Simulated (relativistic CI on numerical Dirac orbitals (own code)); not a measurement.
# Rf+: what numerical and physical settings do to a radial Dirac CI calculation

Reference input:

```
atom Rf  Z=104  charge=1  electrons=103
nucleus A=267  rms_radius_fm=5.9532
hamiltonian dirac-coulomb  breit=on  qed=on  c_scale=1
orbitals kli  potential=per-configuration
slater_scale 1
correlation none
mixing on
grid step=0.0125 r_max=161.8
scf mixing=0.4 start=green max_iterations=150 tolerance=2e-08 node_fill=0.05
configurations
  [Rn] 5f14 6d 7s2
end
```

Computed lowest total energy -38590.16542 Ha, first excitation 5595.5 cm⁻¹, 13 SCF steps. Runs with settings changed; * marks those that are bad on purpose (the QED terms keep the true α when c is scaled):

```
                                        Changed        Outcome  Lowest level   ΔE (Ha)  First excitation (cm⁻¹)  SCF steps                                                                                                                    Message
                            speed of light × 10      converged      6d ²D3/2      4240                     90.6         12                                                                                                                           
grid step 0.006, node fill of the KLI weights 0      converged      6d ²D3/2    0.0244                   5385.5         13                                                                                                                           
                                 Breit term off      converged      6d ²D3/2     -59.5                   5807.9         13                                                                                                                           
                                 SCF mixing 0.2      converged      6d ²D3/2  3.05e-09                   5595.5         18                                                                                                                           
                         speed of light × 0.4 *  not converged                                                           1  SCF of 1s2 2s2 2p6 3s2 3p6 3d10 4s2 4p6 4d10 4f14 5s2 5p6 5d10 5f14 6s2 6p6 6d 7s2 stopped: an orbital could not be found
                end of the grid at 40.45 bohr *      converged      6d ²D3/2  2.18e-11                   5595.5         13
```

With so few configurations and no correlation, terms lie too far apart (by 10 to 50 % near neutrality), their order can be wrong, and levels of other configurations are missing.
